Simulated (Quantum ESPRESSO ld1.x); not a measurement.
Values are calculated unless marked as measured or tabulated.
A nucleus of charge 91.75 with 91 electrons, 91 electrons, occupied as [Rn] 5f3 7s2. Code: ld1.x of Quantum ESPRESSO 7.5. Model: Dirac Kohn-Sham, PBEsol, spin-unpolarised, spherical densities, point nucleus; open shells fill j = l - 1/2 first.

Unscreened Slater integrals over Kohn-Sham orbitals (hartree). Large and small components are both included. Empty in this configuration: 5f7/2.

\begin{tabular}{lr}
integral & value \\ \hline
F0(5f5/2,5f5/2) & 0.61182 \\
F2(5f5/2,5f5/2) & 0.29566 \\
F4(5f5/2,5f5/2) & 0.18990 \\
F0(5f5/2,7s1/2) & 0.29403 \\
G3(5f5/2,7s1/2) & 0.023720 \\
F0(5f5/2,6p3/2) & 0.51786 \\
F2(5f5/2,6p3/2) & 0.23586 \\
G2(5f5/2,6p3/2) & 0.16930 \\
G4(5f5/2,6p3/2) & 0.12227 \\
F0(5f5/2,6p1/2) & 0.56504 \\
G2(5f5/2,6p1/2) & 0.21381 \\
F0(5f5/2,5f7/2) & 0.60187 \\
F2(5f5/2,5f7/2) & 0.29006 \\
F4(5f5/2,5f7/2) & 0.18608 \\
G2(5f5/2,5f7/2) & 0.28977 \\
G4(5f5/2,5f7/2) & 0.18594 \\
G6(5f5/2,5f7/2) & 0.13531 \\
F0(7s1/2,7s1/2) & 0.23618 \\
F0(7s1/2,6p3/2) & 0.28650 \\
G1(7s1/2,6p3/2) & 0.034303 \\
F0(7s1/2,6p1/2) & 0.29126 \\
G1(7s1/2,6p1/2) & 0.020475 \\
F0(7s1/2,5f7/2) & 0.29288 \\
G3(7s1/2,5f7/2) & 0.025555 \\
F0(6p3/2,6p3/2) & 0.47300 \\
F2(6p3/2,6p3/2) & 0.25815 \\
F0(6p3/2,6p1/2) & 0.50232 \\
G2(6p3/2,6p1/2) & 0.25904 \\
F0(6p3/2,5f7/2) & 0.51213 \\
F2(6p3/2,5f7/2) & 0.23584 \\
G2(6p3/2,5f7/2) & 0.17323 \\
G4(6p3/2,5f7/2) & 0.12444 \\
F0(6p1/2,6p1/2) & 0.54044 \\
F0(6p1/2,5f7/2) & 0.55767 \\
G4(6p1/2,5f7/2) & 0.15270 \\
F0(5f7/2,5f7/2) & 0.59230 \\
F2(5f7/2,5f7/2) & 0.28491 \\
F4(5f7/2,5f7/2) & 0.18260 \\
F6(5f7/2,5f7/2) & 0.13281 \\
\end{tabular}

The calculation behind this needed 1.8 s on one thread (processor not recorded).
